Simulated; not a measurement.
Total energies of fac-CrBr3(py)3 (C₁₅H₁₅Br₃CrN₃) from the program at r2SCAN-D4/def2-TZVP, gas phase (1 Eh = 27.2114 eV = 2625.5 kJ/mol). The reference geometry is relaxed at PBE-D4/def2-SVP.

```tsv
state	geometry	energy (Eh)
charge 0 quartet	reference	-9511.86195
charge 1 quintet	reference	-9511.59106
free Cr atom (septet)	–	-1044.41348
free Br atom (doublet)	–	-2574.09258
free N atom (quartet)	–	-54.58101
free C atom (triplet)	–	-37.83292
free H atom (doublet)	–	-0.49993
```

Single mean-field runs in def2-TZVP are fitted with def2-universal-jkfit.

Q: Work out the vertical ionisation energy to the quintet.

A: E(charge 1 quintet) − E(charge 0 quartet) = -9511.59106 − (-9511.86195) = 0.27089 Eh = 7.37 eV. For comparison, −ε of the highest occupied level of the spin that leaves is 5.25 eV at this level, 2.12 eV less.

Q: What is the binding energy per atom against free atoms?

A: Atoms: 1 × (-1044.41348) + 3 × (-2574.09258) + 3 × (-54.58101) + 15 × (-37.83292) + 15 × (-0.49993) = -9505.42700 Eh. Binding: -9505.42700 − (-9511.86195) = 6.43495 Eh = 175.10 eV, or 4.73 eV for each of 37 atoms (no zero-point energy, no counterpoise term).

At r2SCAN-D4/def2-TZVP the gap within one spin of the charge 1 quintet nearly closes, so an electron or hole may be smeared out by delocalisation error.  The doublet lies 1.13 eV above the quartet at this level but is left out (at the level of its geometry, ⟨S²⟩ 1.75, where a pure state has 0.75).

Time and hardware: of two timed runs behind this (r2SCAN-D4/def2-TZVP single point; inputs of 37 atoms), the shorter took 27 s of wall time and the longer 33 s, on one NVIDIA H100 GPU, with 2 threads of AMD EPYC 7R13. Launch command: `dft run in.yaml --threads 2 --pin off --events-out ev --progress --plain --max-ram 32768MiB --backend cuda --devices 0, --max-vram 18GiB`. The hosts and some GPUs were shared, so the times are rough. The program was a development build.
